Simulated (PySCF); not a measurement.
Write Cartesian coordinates for SiHMe2(OAc) (`C[SiH](C)OC(C)=O`) as optimised with PBE0-D3(BJ)/def2-SVP.

```xyz
17
C4H10O2Si angstrom
Si     0.7311    0.6645    0.4238
H      0.8575    0.6670    1.9096
C      2.4055    0.4931   -0.3808
H      2.3103    0.4416   -1.4764
H      2.9148   -0.4202   -0.0376
H      3.0453    1.3547   -0.1331
C     -0.2135    2.1462   -0.1978
H      0.3194    3.0766    0.0548
H     -1.2109    2.1754    0.2638
H     -0.3309    2.1056   -1.2920
O     -0.0714   -0.7934   -0.0349
C     -1.2959   -1.0648    0.4278
C     -1.8093   -2.3895   -0.0530
O     -1.9035   -0.3084    1.1441
H     -2.7716   -2.6129    0.4204
H     -1.0765   -3.1785    0.1680
H     -1.9290   -2.3575   -1.1464
```

Orientation and origin are arbitrary. Atoms count from 1 in this order. Si1 (silicon bonded to 2 C, O and H) is distorted tetrahedral (angles from 103.0° to 112.6°). Of the pairs four or more bonds apart, H9···O14 is among the closest relative to their van der Waals radii: 2.72 Å, 100 % of the sum of Bondi's values. The 2 C–O bonds span 1.206 Å (C12–O14) to 1.337 Å (O11–C12), a spread of 0.131 Å.

Bonds between heavy atoms (Å): Si1–C3 1.866, Si1–C7 1.864, Si1–O11 1.726, O11–C12 1.337, C12–C13 1.500, C12–O14 1.206.

The calculation used PBE0-D3(BJ)/def2-SVP geometry optimisation, gas phase in PySCF 2.14.0.

Point group: C1 (no symmetry element, even within 0.4 Å). Not checked by PBE0-D3(BJ)/def2-SVP frequencies. The numbers are those of one conformer (C3–Si1–O11–C12 176°, Si1–O11–C12–C13 -179°).

Hardware: one thread of an AMD EPYC (shared host). Cost: 2.2 min wall, 0.65 GiB resident at most. These figures are those of the optimisation.
